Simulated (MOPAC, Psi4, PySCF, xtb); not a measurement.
Intermolecular potential of C3H6O ··· O2S (SMILES CC(C)=O and O=S=O). Monomers: optimised at B3LYP-D3(BJ) (def2-TZVP), held rigid. Orientation: a higher rigid-body minimum at GFN2-xTB. Only R, the distance of the centres of mass, is varied, so the lowest point isn't the relaxed dimer.

Geometry at R = 3.17 Å (first 10 atoms: monomer A):
```
13

C     -1.2837     0.1061     0.1336
C      0.1153     0.6195    -0.1262
C      1.2283    -0.4036    -0.0727
O      0.3323     1.7847    -0.3641
H     -1.3338    -0.3780     1.1122
H     -1.5486    -0.6521    -0.6079
H     -1.9966     0.9258     0.0906
H      2.1822     0.0704    -0.2907
H      1.2644    -0.8675     0.9164
H      1.0400    -1.2053    -0.7912
O      2.7010     1.7281    -2.0358
S      1.4705     2.4346    -2.2733
O      0.5016     1.8605    -3.1685
```

Levels of theory: RKS-M06-2X/6-31G* = restricted M06-2X/6-31G*, spherical d, no counterpoise correction run with PySCF; AM1, restricted, heats of formation (MOPAC); GFN1-xTB (xtb); SAPT0/jun-cc-pVDZ, frozen core (Psi4).

Interaction energies in kcal/mol; the last columns give the difference from SAPT0:

```csv
R / Å,RKS-M06-2X/6-31G*,AM1,GFN1-xTB,SAPT0/jun-cc-pVDZ,RKS-M06-2X/6-31G* − SAPT0/jun-cc-pVDZ,AM1 − SAPT0/jun-cc-pVDZ,GFN1-xTB − SAPT0/jun-cc-pVDZ
2.98,1.79,-4.48,-15.41,-1.20,2.99,-3.28,-14.20
3.17,-3.77,-5.38,-13.41,-5.05,1.28,-0.33,-8.37
3.41,-6.65,-4.63,-9.54,-7.03,0.38,2.40,-2.51
3.57,-6.98,-4.00,-7.29,-7.22,0.24,3.22,-0.07
3.87,-6.03,-3.35,-4.44,-6.43,0.40,3.08,1.99
4.18,-4.56,-2.95,-2.94,-5.15,0.59,2.20,2.21
4.69,-2.72,-2.33,-1.82,-3.36,0.65,1.03,1.54
5.36,-1.33,-1.59,-1.10,-1.95,0.63,0.36,0.85
6.37,-0.59,-0.89,-0.56,-0.97,0.39,0.08,0.41
7.69,-0.29,-0.46,-0.27,-0.46,0.18,0.01,0.20
```

RKS-M06-2X/6-31G* is furthest from SAPT0/jun-cc-pVDZ at 2.98 (2.99 kcal/mol, above); its mean absolute difference over the points is 0.77 kcal/mol.

AM1 is furthest from SAPT0/jun-cc-pVDZ at 2.98 (-3.28 kcal/mol, below); its mean absolute difference over the points is 1.60 kcal/mol.

GFN1-xTB is furthest from SAPT0/jun-cc-pVDZ at 2.98 (-14.20 kcal/mol, below); its mean absolute difference over the points is 3.23 kcal/mol.
